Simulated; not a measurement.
Vertical singlet–triplet gap (eV) of eight silicon and germanium compounds: PBE beside PBE0, computed with an electronic-structure code for isolated molecules in the bases named; differences from unrounded values. The eight are the first of their class met in an unordered collection, after screening for sound electronic states; none was chosen by its value. Functionals give these values as differences of separate SCF runs (ΔSCF), EOM-CCSD as a root; each molecule has one DFT geometry for both levels.

```json
[
 {"molecule": "CH6OSi2, SMILES C1O[SiH2][SiH2]1", "basis": "def2-SVPD", "PBE0": "5.31", "PBE": "(withheld)", "difference": "(withheld)"},
 {"molecule": "CH₅FOSi₂, SMILES F[Si@H]1CO[SiH2]1", "basis": "def2-TZVPD", "PBE0": "4.89", "PBE": "(withheld)", "difference": "(withheld)"},
 {"molecule": "C₂H₆ClNSi₂, SMILES N#CC[Si@H]([SiH3])Cl", "basis": "def2-SVPD", "PBE0": "5.68", "PBE": "5.29", "difference": "-0.39"},
 {"molecule": "C₂H₈FNSi₂, SMILES N[SiH2]/C(F)=C\\[SiH3]", "basis": "def2-SVPD", "PBE0": "3.71", "PBE": "3.76", "difference": "0.05"},
 {"molecule": "CH5ClO2Si, SMILES CO[SiH](O)Cl", "basis": "def2-SVPD", "PBE0": "7.70", "PBE": "7.04", "difference": "-0.66"},
 {"molecule": "C₂H₃ClN₂Si, SMILES Cl[SiH]1N=CC=N1", "basis": "def2-SVPD", "PBE0": "3.02", "PBE": "2.63", "difference": "-0.39"},
 {"molecule": "Si(F)2(H)(NHMe) (CH5F2NSi), SMILES F[SiH](NC)F", "basis": "def2-SVPD", "PBE0": "6.35", "PBE": "(withheld)", "difference": "(withheld)"},
 {"molecule": "C₅H₁₂Si, SMILES C[Si@H]1CC[C@@H]1C", "basis": "def2-SVPD", "PBE0": "6.51", "PBE": "6.12", "difference": "-0.40"}
]
```

Problem. Some entries are withheld; supply them. (Estimate from the structure and the level; the computed values follow.)

Solution. 
- CH6OSi2, SMILES C1O[SiH2][SiH2]1, PBE: 5.02
- CH6OSi2, SMILES C1O[SiH2][SiH2]1, difference: -0.29
- Si(F)2(H)(NHMe) (CH5F2NSi), SMILES F[SiH](NC)F, PBE: 6.08
- Si(F)2(H)(NHMe) (CH5F2NSi), SMILES F[SiH](NC)F, difference: -0.27
- CH₅FOSi₂, SMILES F[Si@H]1CO[SiH2]1, PBE: 4.57
- CH₅FOSi₂, SMILES F[Si@H]1CO[SiH2]1, difference: -0.32

PBE lies below PBE0 in 7 and above it in 1 of the eight; the mean signed difference is -0.33 and the largest -0.66 eV.
